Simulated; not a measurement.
Reaction (substitution at a C–N bond): `CN(C)c1ccccc1` + `N[SiH](N)O` → `CO[SiH](N)N` + `CNc1ccccc1`

Program: an electronic-structure code. Geometries: PBE0-D4/def2-TZVP. ΔE: electronic, gas phase. CCSD(T)/CBS adds triple-zeta CCSD(T) − MP2 to the extrapolated MP2 energy (def2 sets, frozen cores). DFT in def2-TZVPP. B3LYP here is the variant with VWN-RPA as its local correlation; programs differ in this. One conformer a species, not always the lowest.

(1) Is it downhill or uphill in electronic energy at CCSD(T)/CBS, and by how much? (An estimate is asked.)

(2) What do these levels give: PBE-D4, r2SCAN-D4, B3LYP-D4, ωB97X-V, B2PLYP, r2SCAN, PBE0, B3LYP, CCSD/def2-TZVPP, CCSD(T)/def2-TZVPP, MP2/def2-QZVPP, CCSD/CBS(def2)? (Best estimate.)

Largest T1 diagnostic among the species: 0.011.

## Answers

(1) The calculation gave: Uphill: ΔE = +28.7 kJ/mol.

(2) Computed: PBE-D4 26.3, r2SCAN-D4 24.6, B3LYP-D4 21.2, ωB97X-V 22.4, B2PLYP 23.2, r2SCAN 23.7, PBE0 23.9, B3LYP 17.2, CCSD/def2-TZVPP 25.4, CCSD(T)/def2-TZVPP 28.5, MP2/def2-QZVPP 35.2, CCSD/CBS(def2) 25.7 kJ/mol.

In def2-TZVPP, CCSD(T) changes the Hartree–Fock value by +20.7 kJ/mol (the triples alone add +3.0 kJ/mol) and MP2 changes it by +27.5 kJ/mol. The D4 term adds +4.0 kJ/mol with B3LYP and +2.2 kJ/mol with PBE0; it sums over pairs of atoms, weighted by their polarisabilities, and B3LYP, whose exchange is more repulsive, gets the larger term.

Wall-clock times of runs on species here (10 to 20 atoms): PBE0-D4/def2-TZVPP single point (4 runs), 2.9 to 15 s each on 2 threads, plus one NVIDIA H100 GPU for 3 of the runs; PBE0-D4/def2-TZVP vibrational analysis, 2.7 min on 2 threads. The processor was AMD EPYC 7R13 (where recorded). Some hosts and some GPUs were shared with other jobs. The program was a development build.
